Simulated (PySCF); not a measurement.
Isomers C4H9F3N2Si:

A. `C/C=N/N([SiH3])CC(F)(F)F`
B. SMILES CC/C(=N/[SiH2]N)C(F)(F)F
C. `FC(/C=C(\C)[SiH](N)N)(F)F`

Spectrum 1. $^{1}$H NMR (500 MHz, computed): δ 6.39 (m, 1H), 5.12 (s, 1H), 2.16 (s, 3H), 0.38 (br s, 4H). $^{13}$C{$^{1}$H} NMR (computed): δ 167.0 (C), 134.2 (CH), 133.0 (C), 22.1 (CH3).

Spectrum 2. $^{1}$H NMR (500 MHz, computed): δ 5.43 (s, 2H), 2.64 (q, 2H), 1.13 (t, 3H), 0.40 (br s, 2H). $^{13}$C{$^{1}$H} NMR (computed): δ 174.0 (C), 125.1 (C), 34.7 (CH2), 10.5 (CH3).

Spectrum 3. $^{1}$H NMR (500 MHz, computed): δ 6.93 (q, 1H), 4.65 (s, 3H), 3.89 (m, 2H), 2.12 (d, 3H). $^{13}$C{$^{1}$H} NMR (computed): δ 136.0 (CH), 134.6 (C), 63.4 (CH2), 23.3 (CH3).

PySCF 2.14.0 with density-fitted response routines calculation with GIAO PBE0/pcSseg-1 shieldings and geometry from GFN2-xTB; gas phase, one computed conformer, relativity neglected, one averaged value for each set of equivalent atoms.

Shifts are taken against calculated references (same method and geometry level): $^{1}$H, $^{13}$C against TMS. Splittings of carbon signals by F and P are missing where no couplings were computed. Where no couplings were computed, multiplicities follow the n + 1 count of equivalent neighbours, and m marks all less simple cases (inequivalent or close neighbours, rings, F or P nearby). Shifts are as computed. Against solution values, carbons near 30 ppm lie about +3 ppm off and those near 130 ppm about +5 ppm. Of 1211 compounds with measured shifts, 218 miss one by over three times the rms of a fit or turn the order of signals round; such compounds aren't used in these exercises. OH and NH positions are gas-phase values without hydrogen bonding to other molecules.

Problem. Which spectrum belongs to which compound?

Solution. 1–C, 2–B, 3–A.

- Spectrum 1 (C): 4 $^{13}$C signals; δC 134.2 is an alkene CH; δC 133.0 is a CF3 carbon.
- Spectrum 2 (B): 4 $^{13}$C signals; δC 125.1 is a CF3 carbon; δC 34.7 is an sp3 CH2.
- Spectrum 3 (A): 4 $^{13}$C signals; δC 134.6 is a CF3 carbon; δC 63.4 is an sp3 CH2 bonded to N.

Run times: 3 timed runs behind this (PBE0/pcSseg-1 NMR shielding; inputs of 19 atoms) needed 44 to 84 s of wall time each, on one thread of Arm Neoverse N1 or Arm Neoverse V2. The hosts were shared, so the times are rough.
